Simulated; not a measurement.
Species: C3H2F, net charge -1, singlet state. It need not be the lowest isomer of its formula. Whether it binds its extra electron was not tested at this geometry. 
Coordinates optimised at B3LYP-D3(BJ)/def2-TZVP:
SMILES: C=C=[C-]F
```xyz
6

C     -1.8351    -0.2727    -0.0715
C     -0.5077    -0.2413    -0.0945
C      0.7780    -0.4126    -0.2075
F      1.5809     0.6811     0.2625
H     -2.4429     0.0926    -0.9001
H     -2.3960    -0.6631     0.7784
```
Charge -1, spin multiplicity 1.

Total electronic energies in hartree. Correlated levels leave the core frozen unless marked. No spin-orbit coupling. Non-relativistic. CBS marks a two-point X^-3 extrapolation of the correlation energy; Hartree-Fock from the larger set. [CCSD(T)-MP2]/basis is that difference in the basis named.

```csv
level,program,energy (Eh)
HF/aug-cc-pVQZ,unnamed code,-214.17102
revPBE-D4/def2-TZVPD,unnamed code + dftd4,-215.31141
PBE0-D3(BJ)/def2-TZVPD,unnamed code + dftd3,-215.11613
PBE0-D4/def2-TZVPD,unnamed code + dftd4,-215.11656
BHLYP/def2-TZVPD,unnamed code,-215.23846
HSE06-D4/def2-TZVPD,unnamed code + dftd4,-215.10594
CAM-B3LYP-D3(BJ)/def2-TZVPD,unnamed code + dftd3,-215.27088
CCSD/aug-cc-pVTZ,unnamed code,-214.91673
"RI-MP2/CBS(aug-cc-pVTZ,aug-cc-pVQZ)+[CCSD(T)-MP2]/aug-cc-pVTZ",unnamed code,-215.0475
```

Totals of different functionals don't rank their quality; only differences between species are comparable.
